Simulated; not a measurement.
## Relative energy of two structures of CH5CaGa

Structure X is a singlet given by its coordinates and structure Y is a triplet given by its coordinates. Both are isolated molecules in the gas phase, relaxed with PBE0-D3(BJ)/def2-SVP.

X (Å):

```yaml
atoms:
  - { symbol: C, position_ang: [-2.1622, -0.0711, -0.1600] }
  - { symbol: Ca, position_ang: [-0.4652, 3.5514, -1.7319] }
  - { symbol: Ga, position_ang: [-1.0660, 1.3954, 0.5923] }
  - { symbol: H, position_ang: [-3.1321, 0.2877, -0.5335] }
  - { symbol: H, position_ang: [-2.3629, -0.8016, 0.6426] }
  - { symbol: H, position_ang: [-1.6423, -0.6015, -0.9706] }
  - { symbol: H, position_ang: [0.5072, 1.2472, 0.7322] }
  - { symbol: H, position_ang: [-1.7397, 2.5857, 1.3959] }
```

Close contacts (Å): C1–Ga3 1.98, Ca2–Ga3 3.23, C1–H4 1.10, C1–H5 1.10, C1–H6 1.10, Ga3–H7 1.59, Ga3–H8 1.59.

Y (Å):

```tsv
atom	x (Å)	y (Å)	z (Å)
C	-2.2094	-0.2857	-0.0896
Ca	0.1435	3.8451	-0.0792
Ga	-1.2374	1.4104	-0.3326
H	-3.1979	-0.2373	-0.5690
H	-2.3519	-0.4929	0.9826
H	-1.6479	-1.1205	-0.5336
H	0.2819	1.6315	0.3190
H	-1.8442	2.8426	0.2694
```

Close contacts (Å): C1–Ga3 1.97, Ca2–Ga3 2.81, C1–H4 1.10, C1–H5 1.10, C1–H6 1.10, Ca2–H7 2.25, Ca2–H8 2.25, Ga3–H7 1.67, Ga3–H8 1.67.

Problem. Estimate which is lower in electronic energy at CCSD(T)/def2-TZVP, and by roughly how much.

Solution. The CCSD(T)/def2-TZVP calculation puts structure X lower, by 25.0 kJ/mol.

How the difference moves with the method:

```json
{"level": "PBE0-D3(BJ)/def2-SVP", "geometry": "PBE0-D3(BJ)/def2-SVP", "E(Y) − E(X) (kJ/mol)": "−3.0", "departure from the last row (kJ/mol)": "−28.0", "job, with rough time for the two": "optimisation, 2.6 min"}
{"level": "HF/def2-TZVP", "geometry": "PBE0-D3(BJ)/def2-SVP", "E(Y) − E(X) (kJ/mol)": "−46.3", "departure from the last row (kJ/mol)": "−71.3", "job, with rough time for the two": "part of the CCSD(T) run"}
{"level": "MP2/def2-TZVP", "geometry": "PBE0-D3(BJ)/def2-SVP", "E(Y) − E(X) (kJ/mol)": "+21.5", "departure from the last row (kJ/mol)": "−3.5", "job, with rough time for the two": "part of the CCSD(T) run"}
{"level": "CCSD(T)/def2-TZVP", "geometry": "PBE0-D3(BJ)/def2-SVP", "E(Y) − E(X) (kJ/mol)": "+25.0", "departure from the last row (kJ/mol)": "", "job, with rough time for the two": "single point, 3.3 min"}
```

PBE0-D3(BJ)/def2-SVP, HF/def2-TZVP put the two in the other order. The largest departure from CCSD(T)/def2-TZVP is that of HF/def2-TZVP, 71.3 kJ/mol. Levels run at GFN2-xTB geometries aren't shown. The triplet state of Y needn't be its ground state.

With harmonic frequencies from PBE0-D3(BJ)/def2-SVP (ideal gas, rigid rotor, one conformer each, 298.15 K, 1 atm): the zero-point term adds +2.1 kJ/mol; ΔH is +25.2 and ΔG +29.6 kJ/mol.

Open shells are spin-unrestricted. The correlated steps freeze 15 core orbitals; the filled d shell of Ga is correlated; the last core shell of Ca is correlated, in a basis made for valence electrons. ΔG holds the spin degeneracy. Codes used: unnamed code; the last row on 2 threads of Arm Neoverse V1 on a shared host.
